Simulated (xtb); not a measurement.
xtb input:

```bash
xtb mol.xyz --gfn 2 --sp --chrg -1 --uhf 0
```
mol.xyz:
```
2

S     -0.00000000    -0.00000000    -0.57933392
F      0.00000000     0.00000000     1.02992697
```

### Question
What final total energy does it print?

### Answer
-8.17100 Eh (GFN2-xTB).

This state (charge -1, singlet) is run at the relaxed geometry of the species with charge 0 and multiplicity 2.
